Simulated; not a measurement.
Problem. The mean radii <r> (bohr) of the occupied orbitals of an atom or ion are listed with their occupations. Calculated with a radial shooting solver on a logarithmic mesh with Libxc functionals: scalar-relativistic Kohn-Sham, PBE, spin-polarised, spherical densities, point nucleus.

orbital  occ.      <r>
1s up       1  0.01176
1s down     1  0.01176
2s up       1  0.04938
2s down     1  0.04938
2p up       3  0.04751
2p down     3  0.04751
3s up       1   0.1278
3s down     1   0.1278
3p up       3   0.1346
3p down     3   0.1346
3d up       5   0.1231
3d down     5   0.1231
4s up       1   0.2743
4s down     1   0.2743
4p up       3   0.3003
4p down     3   0.3003
4d up       5   0.3102
4d down     5   0.3102
4f up       7   0.2995
4f down     7   0.2995
5s up       1   0.5553
5s down     1   0.5551
5p up       3   0.6322
5p down     3   0.6320
5d up       5   0.7295
5d down     5   0.7293
6s up       1    1.226
6s down     1    1.227
6p up       3    1.584
6p down     3    1.581
5f up       7    1.084
5f down     6    1.084
7s up       1    3.431

Name the element and its charge. Open shells, if any, are filled with parallel spins first.

Solution. Z = 101, mendelevium, charge +1: Md+ in [Rn] 5f13 7s1. The 1s radius gives Z: for a bare nucleus <r> = (2 gamma + 1)/(2Z) with gamma = sqrt(1 - (Z/c)^2), 0.01164 bohr for Z = 101, and screening makes it slightly larger (0.01176 here). The occupations add up to 100, and the charge is Z minus that.

Run time: the calculation behind this took 0.41 s of wall time on one thread (processor not recorded).
